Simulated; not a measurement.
Someone proposes this structure and relaxes it. Ga2H4O2 (intended: SMILES [OH][GaH][O][GaH2]), H5 moved onto O3.

```xyz
8

O     -3.0548    -0.5102     0.3798
Ga    -1.1126    -0.7200     0.8087
O     -0.1520     0.9558     0.1633
Ga     1.3617     0.5907    -0.5722
H     -0.8145     1.7258     0.2567
H     -0.5864    -2.0182    -0.0181
H      1.5720    -0.9781    -1.1738
H      2.7866     0.9540     0.1556
```
Charge 0, spin multiplicity 1.

**Question.** Where does a relaxation with B3LYP (VWN5)/def2-TZVP, restricted as run take it?

**Answer.** After 23 energy evaluations the energy has fallen by 76.7 kcal/mol and it keeps the bonding that the shown geometry already has, which is not the intended one. The end point (Cs): minimum.

Final geometry:
```xyz
8

O     -2.5454     0.4111     0.9533
Ga    -1.7995    -0.9573     0.3266
O     -0.0040     0.1970     0.0553
Ga     1.7293     0.5337    -0.4212
H     -0.5484     0.9202     0.4362
H     -1.4630    -2.3687    -0.1770
H      2.4231    -0.7283    -1.0020
H      2.2079     1.9921    -0.1712
```

Another start of this set ends 42.2 kcal/mol lower at this level (the intended structure, SMILES [OH][GaH][O][GaH2]; Cs). Bonds are judged by distance (1.2 times the sum of covalent radii, 1.32 for bridging hydrogen, 1.5 where pieces are held stiffly; atoms across a flat four-ring of two O, N, S or halogen bridges, and doubly bridged s-block atoms, are not joined).
